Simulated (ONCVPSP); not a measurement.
**Es: ONCV pseudisation with PBE, scalar-relativistic reference atom.**

ONCVPSP 4.0.1 input, shortened (lines: element, Z, core and valence counts, functional; n l f; lmax; l rc ep ncon nbas qcut; lloc lpopt rc5 dvloc0; l nproj debl; icmod fcfact rcfact), PBE, scalar-relativistic:

```
  Es 99.00   13    5        4      upf
    1    0    2.00
    2    0    2.00
    2    1    6.00
    3    0    2.00
    3    1    6.00
    3    2   10.00
    4    0    2.00
    4    1    6.00
    4    2   10.00
    4    3   14.00
    5    0    2.00
    5    1    6.00
    5    2   10.00
    5    3   11.00
    6    0    2.00
    6    1    6.00
    6    2    0.50
    7    0    1.50
    3
    0    2.40    0.00    4    8    5.30
    1    2.45    0.00    3    6    4.80
    2    2.60    0.00    4    7    3.30
    3    0.40    0.00    4    8   29.90
    4    4    0.40    1.00
    0    2    2.40
    1    2    1.10
    2    2    3.30
    3    1    2.10
    3    3.50    1.40
```

All-electron outer shells of the reference configuration (PBE, scalar-relativistic, ld1.x):

```
shell  level (eV)  outermost node (bohr)  outermost maximum (bohr)
   5d     -131.47                   0.38                      0.69
   6s      -58.14                   0.67                      1.17
   6p      -24.52                   0.77                      1.43
   5f       -4.52                   0.38                      0.84
   7s       -4.07                   1.53                      3.25
   6d       -0.69                   0.93                      2.44
```

**Question.** Does this generation succeed?

**Answer.** No. ONCVPSP 4.0.1 stopped with "ERROR pspot: first pseudo wave function has node, program will stop": the optimised pseudo-wave of the first projector has a node, so the radial equation cannot be inverted for a potential. It happened in the f channel.

The ONCVPSP run behind this lasted 2.6 s of wall time on one thread (processor not recorded).
